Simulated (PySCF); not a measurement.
GaH5O2, neutral, multiplicity 1. Atoms are numbered in the order given.

```xyz
8

Ga     0.4761    -0.2660    -0.1558
H      0.8373    -1.5836     0.6143
H      1.4409     0.7368    -0.8808
O     -1.2700    -0.1523    -0.7905
H     -1.7714    -0.9769    -0.7998
O     -0.4556     1.0510     1.2911
H     -1.2452     0.8950     0.7081
H     -0.2175     1.9840     1.1836
```
Charge 0, spin multiplicity 1.

The structure is a stationary point at B3LYP-D3(BJ)/def2-SVP.

Level of theory: PBE0/pcSseg-1 (PySCF).

GIAO shieldings, no solvent; atoms listed in one row are averaged. δ = σ(ref) − σ: ¹H against TMS (σ = 31.56 ppm); ¹⁷O against H2O (σ = 334.2 ppm), references at their B3LYP-D3(BJ)/def2-TZVP geometries, non-relativistic.

| nucleus | atoms | count | δ (ppm) |
|---|---|---|---|
| ¹H | H7 | 1 | 5.98 |
| ¹H | H2 | 1 | 5.21 |
| ¹H | H3 | 1 | 5.03 |
| ¹H | H8 | 1 | 3.12 |
| ¹H | H5 | 1 | 1.92 |
| ¹⁷O | O6 | 1 | 64.5 |
| ¹⁷O | O4 | 1 | 59.4 |
